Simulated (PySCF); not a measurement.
PySCF 2.14 output of an unrestricted PBE calculation on a single atom or ion in x2c-TZVPPall (11s7p6d3f, 83 functions), with the spin-free X2C one-electron Hamiltonian (Gaussian nucleus):

```
SCF conv_tol = 1e-09
number electrons alpha = 43  beta = 42
    J. P. Perdew, K. Burke, and M. Ernzerhof.,  Phys. Rev. Lett. 77, 3865 (1996)
    J. P. Perdew, K. Burke, and M. Ernzerhof.,  Phys. Rev. Lett. 78, 1396 (1997)
    J. P. Perdew, K. Burke, and M. Ernzerhof.,  Phys. Rev. Lett. 77, 3865 (1996)
    J. P. Perdew, K. Burke, and M. Ernzerhof.,  Phys. Rev. Lett. 78, 1396 (1997)
cycle= 1 E= -22873.6532564141  delta_E= -0.0309  |g|= 0.133  |ddm|= 0.662
cycle= 2 E= -22873.6539158145  delta_E= -0.000659  |g|= 0.0668  |ddm|= 0.0987
cycle= 3 E= -22873.6541623607  delta_E= -0.000247  |g|= 0.0107  |ddm|= 0.0395
cycle= 4 E= -22873.6541804297  delta_E= -1.81e-05  |g|= 0.00135  |ddm|= 0.0149
cycle= 5 E= -22873.6541811179  delta_E= -6.88e-07  |g|= 0.000113  |ddm|= 0.00324
cycle= 6 E= -22873.6541811249  delta_E= -7e-09  |g|= 8.04e-06  |ddm|= 0.000306
cycle= 7 E= -22873.654181125  delta_E= -5.82e-11  |g|= 9.74e-07  |ddm|= 1.69e-05
converged SCF energy = -22873.654181125  <S^2> = 0.75200564  2S+1 = 2.0020046
```

The run itself started from symmetry-adapted Hartree-Fock orbitals and held the occupation by maximum overlap, on a logarithmic radial grid, so the iterations belong to that start.

Which element, charge and spin multiplicity is this?

At (astatine, neutral), multiplicity 2; the state was [Xe] 4f14 5d10 6s2 6p5, 2P determinant.

Spin-orbit coupling, absent here, splits the open shell strongly.
